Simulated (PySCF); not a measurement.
How PBE and CAM-B3LYP compare on the HOMO–LUMO gap of the Kohn–Sham levels of molecules with a metal or metalloid centre.

Values in eV, from PySCF. Where two bases are given, the first is that of PBE. CAM-B3LYP is a level with its own limits.

```tsv
system	basis	PBE	CAM-B3LYP	PBE − CAM-B3LYP
Pb(Cl)2 singlet	def2-TZVP	3.22	7.08	-3.86
Si(Me)3(Vi) singlet	def2-SVP	5.35	10.07	-4.72
boron oxyfluoride singlet	def2-TZVP	7.36	12.08	-4.72
Mg(SMe)(SeH) singlet	def2-TZVP	3.41	7.32	-3.92
Si(H)(Cl)(NH2)2 singlet	def2-TZVP	6.31	10.82	-4.51
Sn(F)3(Br) singlet	def2-TZVP	3.98	8.63	-4.64
OB(O)CC[Si](O)(O)O singlet	def2-SVP	6.49	11.11	-4.62
Sc(Cl)3 singlet	def2-TZVP	3.74	8.25	-4.50
Zn(Et)2 singlet	def2-TZVP	3.97	7.80	-3.83
Rh(Cp)(CO)2 singlet	def2-TZVP	2.96	7.15	-4.19
dimethyl selenide singlet	def2-TZVP	4.40	8.74	-4.34
Si(Cl)2(OH)(SiH3) singlet	def2-TZVP	6.15	10.62	-4.47
Mg(I)2 singlet	def2-TZVP	4.01	7.82	-3.81
Bi(SiH3)(TeH)2 singlet	def2-TZVP	2.42	5.99	-3.58
C[SiH](C)CB(O)O singlet	def2-SVP	7.22	11.71	-4.49
Sn(H)2(Br)(Et) singlet	def2-TZVP	4.95	9.20	-4.25
[CH3][Al]([CH3])/[CH]=[CH]/[Ge]([Cl])([Cl])[Cl] singlet	def2-SVP	3.86	8.26	-4.39
In(Me)(Vi)(OEt) singlet	def2-SVP	3.68	8.11	-4.43
Ge(F)2(Cl)(NH2) singlet	def2-TZVP	5.33	10.45	-5.12
C[SiH](C)/C=C/[SiH](F)F singlet	def2-SVP	4.86	9.49	-4.63
Sn(CF3)2(Cl)2 singlet	def2-TZVP	4.48	9.14	-4.66
C[Si](O)(O)[S][GeH3] singlet	def2-TZVP	5.04	9.42	-4.37
Be(tBu)(OMe) singlet	def2-SVP	5.55	9.69	-4.14
Se(Me)(OMe) singlet	def2-TZVP	3.36	8.04	-4.68
```

Problem. What do these rows say about the size and sign of the difference from CAM-B3LYP?

Solution. The mean difference from CAM-B3LYP is -4.37 eV (median -4.45) and the mean absolute one 4.37 eV (median 4.45); PBE lies above in 0 and below in 24 of 24 cases. It is closest for Bi(SiH3)(TeH)2 singlet (-3.58), Mg(I)2 singlet (-3.81), Zn(Et)2 singlet (-3.83) and furthest off for Ge(F)2(Cl)(NH2) singlet (-5.12), Si(Me)3(Vi) singlet (-4.72), boron oxyfluoride singlet (-4.72).
